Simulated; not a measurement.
An input meant for the cluster Be3Se2⁺ (charge 1, quartet).

Other settings, tried on the cluster Be₃Se₂⁺.

```yaml
crystal:
  periodic: [false, false, false]
  atoms:
    - {symbol: Be, position_ang: [-0.411404, -0.880974, -0.883797]}
    - {symbol: Be, position_ang: [0.588604, 1.105035, -0.398661]}
    - {symbol: Be, position_ang: [-0.177080, -0.223785, 1.282555]}
    - {symbol: Se, position_ang: [-1.533053, 0.789938, -0.073880]}
    - {symbol: Se, position_ang: [1.532923, -0.790213, 0.073784]}
basis:
  gaussian: {orbitals: pcseg-2, fitting: {mean_field: cc-pVTZ-jkfit}}
total_charge: 1
magnetization: {spin_polarized: true, initial_magnetization: 3}
hamiltonian: {xc: {name: wB97M-V}}
```

```sh
$ dft run in.yaml --threads 4 --pin off --events-out ev --progress --plain --max-ram 3916MiB
```

Shortened log:

```
Functional definition: wB97M-V
Error: [file] the basis set cc-pVTZ-JKFIT has no functions for Be
```

Time and hardware: the run behind this (5 atoms in its input) lasted 0.1 s of wall time on 4 threads of Intel Xeon Platinum 8259CL. The host was shared, and the program was a development build.
